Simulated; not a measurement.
Reaction (isomerisation): `BB[SiH2]O` → `B[SiH2]BO`

Program: an electronic-structure code. Geometries: PBE0-D4/def2-TZVP. ΔE: electronic, gas phase. CCSD(T)/CBS adds triple-zeta CCSD(T) − MP2 to the extrapolated MP2 energy (def2 sets, frozen cores). DFT in def2-TZVPP. HSE06 is defined as in plane-wave codes. One conformer a species, not always the lowest. Close contacts that the SMILES don't draw, and that count in the energies: H···B 1.34 Å in `BB[SiH2]O`.

| level | ΔE (kJ/mol) | difference from CCSD(T)/CBS |
| --- | --- | --- |
| LDA (SPW92) | 20.9 | 31.8 |
| BLYP-D4 | -28.5 | -17.6 |
| PBE0-D4 | -10.1 | 0.8 |
| r2SCAN0-D4 | -7.0 | 3.9 |
| HSE06-D4 | -10.3 | 0.6 |
| ωB97X-V | -24.6 | -13.7 |
| ωB97M-V | -9.6 | 1.3 |
| BLYP | -33.1 | -22.2 |
| PBE0 | -11.5 | -0.6 |
| HSE06 | -11.6 | -0.7 |
| HF/def2-SVP | -115.1 | -104.2 |
| MP2/def2-SVP | -48.6 | -37.7 |
| CCSD(T)/def2-TZVPP | -20.3 | -9.4 |
| HF/def2-QZVPP | -80.9 | -70.0 |
| MP2/def2-QZVPP | 4.4 | 15.3 |
| CCSD/CBS(def2) | -20.2 | -9.3 |
| CCSD(T)/CBS | -10.9 | 0 |

Largest T1 diagnostic among the species: 0.016.

From PBE to PBE0 (25 % exact exchange), in def2-TZVPP and without D4, ΔE moves by −3.9 kJ/mol. The D4 term adds +3.1 kJ/mol with B3LYP and +1.4 kJ/mol with PBE0; it sums over pairs of atoms, weighted by their polarisabilities, and B3LYP, whose exchange is more repulsive, gets the larger term.

B3LYP here is the variant with VWN-RPA as its local correlation; programs differ in this.

CCSD(T)/CBS has its own doubt, a few kJ/mol and more with outer-core shells, so smaller differences from it don't rank the levels.

Wall-clock times of runs on species here (10 atoms): BLYP-D4/def2-TZVPP single point (2 runs), 1.6 to 2.4 s each; r2SCAN0-D4/def2-TZVPP single point (2 runs), 3.1 to 4.6 s each; MP2/def2-QZVPP single point (2 runs), 17 to 19 s each; PBE0-D4/def2-TZVP vibrational analysis (2 runs), 89 s to 1.9 min each. They ran on 2 threads of Arm Neoverse V2 or Intel Xeon Platinum 8488C. The hosts were shared with other jobs. The program was a development build.
